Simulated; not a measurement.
Program: an electronic-structure code. Geometries: PBE0-D4/def2-TZVP. ΔE: electronic, gas phase. CCSD(T)/CBS is the MP2 limit (def2-TZVPP, def2-QZVPP) plus CCSD(T) − MP2 in def2-TZVPP, frozen cores. This one scheme is used for every species. DFT in def2-TZVPP. For Br outer-core shells are correlated without core-valence functions, which leaves a few kJ/mol of doubt a bond. Scalar relativity is left out up to krypton. Each species was taken in one conformer, which may not be the lowest.

Reaction (ligand exchange at the Si–Cl bond): `Cl[SiH2]Br` + `OCF` → `FCO[SiH2]Br` + HCl

`Cl[SiH2]Br`:

Cartesian coordinates in Å:
```
Cl -1.019 -1.406 -0.950
Si -0.067 0.143 -0.023
Br 1.694 -0.588 1.086
H -1.001 0.758 0.941
H 0.394 1.094 -1.053
```

`OCF`:

Cartesian coordinates in Å:
```
O -0.251 0.903 0.541
C 0.036 -0.341 0.044
F 1.257 -0.348 -0.603
H -0.446 1.498 -0.189
H -0.701 -0.690 -0.688
H 0.106 -1.023 0.894
```

`FCO[SiH2]Br`:

Z-matrix (Å, degrees):
```
C
O 1 1.376
F 1 1.374 2 110.3
H 1 1.095 2 111.3 3 118.9
H 1 1.092 2 108.2 3 -117.9
Si 2 1.643 1 126.7 3 -58.7
Br 6 2.220 2 109.9 1 -50.9
H 6 1.476 2 112.3 1 68.2
H 6 1.474 2 105.5 1 -168.3
```

HCl:

Cartesian coordinates in Å:
```
Cl -0.203 0.492 0.354
H 0.203 -0.492 -0.354
```

```csv
level,ΔE (kcal/mol),difference from CCSD(T)/CBS
ωB97X-V,0.1,0.2
ωB97M-V,0.2,0.3
PBE,2.9,3.0
r2SCAN,0.9,1.0
PBE0,2.5,2.6
MP2/def2-TZVPP,-0.3,-0.2
HF/def2-QZVPP,-0.9,-0.8
MP2/def2-QZVPP,0.2,0.3
SCS-MP2/def2-QZVPP,-0.3,-0.2
CCSD/CBS(def2),-0.2,-0.1
CCSD(T)/CBS,-0.1,0
```

Largest T1 diagnostic among the species: 0.011.

The D4 term adds −1.1 kcal/mol with B3LYP and −0.6 kcal/mol with PBE0; it sums over pairs of atoms, weighted by their polarisabilities, and B3LYP, whose exchange is more repulsive, gets the larger term.

B3LYP here is the variant with VWN-RPA as its local correlation; programs differ in this.

CCSD(T)/CBS has its own doubt, a few kJ/mol and more with outer-core shells, so smaller differences from it don't rank the levels.

Wall-clock times of runs on species here (2 to 9 atoms): CCSD(T)/def2-QZVPP single point, 0.95 s on 2 threads; B97M-V/def2-TZVPP single point (3 runs), 0.7 to 4.9 s each on 2 threads; wB97X-V/def2-TZVPP single point (4 runs), 0.6 to 6.5 s each on 2 to 4 threads; CCSD(T)/def2-TZVPP single point (4 runs), 0.25 to 54 s each on 2 to 4 threads; PBE0-D4/def2-TZVP relaxation (4 runs), 0.65 to 27 s each on 2 to 4 threads; PBE0-D4/def2-TZVP vibrational analysis (3 runs), 1.5 to 38 s each on 2 threads. The processor was Intel Xeon 6975P-C (where recorded). Some hosts were shared, so the times are rough. The program was a development build.
